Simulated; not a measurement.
Reactions of C2H7BGeO, SMILES `BO[C](=C)[GeH3]`.

Program: an electronic-structure code. Geometries: PBE0-D4/def2-TZVP. ΔE: electronic, gas phase. CBS: MP2 limit from def2 TZ/QZ plus the TZ coupled-cluster correction, frozen cores. This one scheme is used for every species. DFT in def2-TZVPP. For Ge outer-core shells are correlated without core-valence functions, which leaves a few kJ/mol of doubt a bond. Scalar relativity is left out up to krypton. One conformer a species, not always the lowest.

```tsv
reaction	ωB97X-V (kcal/mol)	PBE0-D4 (kcal/mol)	HF/CBS(def2) (kcal/mol)
`BO[C](=C)[GeH3]` + `OBF` → `FB[O][GeH3]` + `BOC=C`	-11.6	-9.5	-18.0
`BO[C](=C)[GeH3]` + `BS` → `B[S][GeH3]` + `BOC=C`	-14.3	-15.0	-18.0
`BO[C](=C)[GeH3]` + `[Cl][GeH3]` → `[Cl][GeH2][GeH3]` + `BOC=C`	-12.3	-13.9	-14.1
`BO[C](=C)[GeH3]` + `C=O` → `C=[C]([GeH3])C=O` + `BO`	-20.2	-21.2	-21.1
`BO[C](=C)[GeH3]` + `[GeH3][SiH2][GeH2][SiH2][GeH3]` → `[GeH3][SiH2][GeH2][SiH2][GeH2][GeH3]` + `BOC=C`	-14.0	-15.8	-13.6
`BO[C](=C)[GeH3]` + `OC(O)F` → `OC(F)[O][GeH3]` + `BOC=C`	-13.7	-11.5	-18.2
`BO[C](=C)[GeH3]` + `SS` → `S[S][GeH3]` + `BOC=C`	-15.7	-16.6	-18.9
```

Problem. Give the CCSD(T)/CBS values in the same order. (An estimate is asked.)

Solution. The calculation gave: -9.8, -13.6, -12.0, -21.0, -14.2, -11.8, -15.1 kcal/mol.

Largest T1 diagnostic: 0.015, for `C=O`.

Wall times of runs on species here: CCSD(T)/def2-TZVPP single point (17 runs), 1 s to 4.3 min each. They ran on 2 to 6 threads of various AMD EPYC, Arm Neoverse and Intel Xeon processors (where recorded), plus one NVIDIA H100 GPU for 2 of the runs. Some shared hosts and GPUs; development build.
